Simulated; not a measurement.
The argon ion Ar3+, 15 electrons, occupied as [Ne] 3s2 3p3. Method: scalar-relativistic Kohn-Sham, exchange-only LDA, spin-unpolarised, spherical densities, finite nucleus; Fermi nuclear charge, rms radius 3.4274 fm; computed with a radial shooting solver on a logarithmic mesh with Libxc functionals.

Unscreened Slater integrals over Kohn-Sham orbitals (eV). Empty in this configuration: 3d.

integral,value
"F0(3p,3p)",17.508
"F2(3p,3p)",8.8738
"F0(3p,3s)",18.167
"G1(3p,3s)",12.123
"F0(3p,2p)",23.743
"F2(3p,2p)",4.4796
"G0(3p,2p)",1.8210
"G2(3p,2p)",1.8494
"F0(3p,2s)",23.383
"G1(3p,2s)",1.3955
"F0(3p,3d)",15.869
"F2(3p,3d)",7.7261
"G1(3p,3d)",9.6868
"G3(3p,3d)",5.8844
"F0(3s,3s)",18.914
"F0(3s,2p)",25.097
"G1(3s,2p)",2.0424
"F0(3s,2s)",24.808
"G0(3s,2s)",1.6325
"F0(3s,3d)",16.392
"G2(3s,3d)",7.3759
"F0(2p,2p)",66.240
"F2(2p,2p)",30.797
"F0(2p,2s)",62.115
"G1(2p,2s)",36.525
"F0(2p,3d)",19.862
"F2(2p,3d)",3.1413
"G1(2p,3d)",2.0248
"G3(2p,3d)",1.1408
"F0(2s,2s)",59.397
"F0(2s,3d)",19.827
"G2(2s,3d)",1.7243
"F0(3d,3d)",14.623
"F2(3d,3d)",7.0833
"F4(3d,3d)",4.4766

Derived for the open shells (J is the average intra-shell exchange parameter used in DFT+U). 3p: J = F2/5 = 1.775 eV.

The calculation behind this took 0.05 s (wall time) on one thread (processor not recorded).
